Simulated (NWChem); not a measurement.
|  | SMILES | formula | geometry optimised at |
|---|---|---|---|
| A | CC(Br)Br | C2H4Br2 | PBE0/def2-SVP |
| B | ClC(Br)(Br)Br | CBr3Cl | PBE0/def2-SVP |
| C | FC(Cl)(Cl)Cl | CCl3F | PBE0/def2-SVP |
| D | FS(F)(F)F | SF4 | PBE0/def2-SVP |

Question: Rank by dipole moment, lowest first, as NWChem gives it at B3LYP/3-21G.

Answer: C (0.13 D), B (0.60 D), D (1.16 D), A (1.88 D)
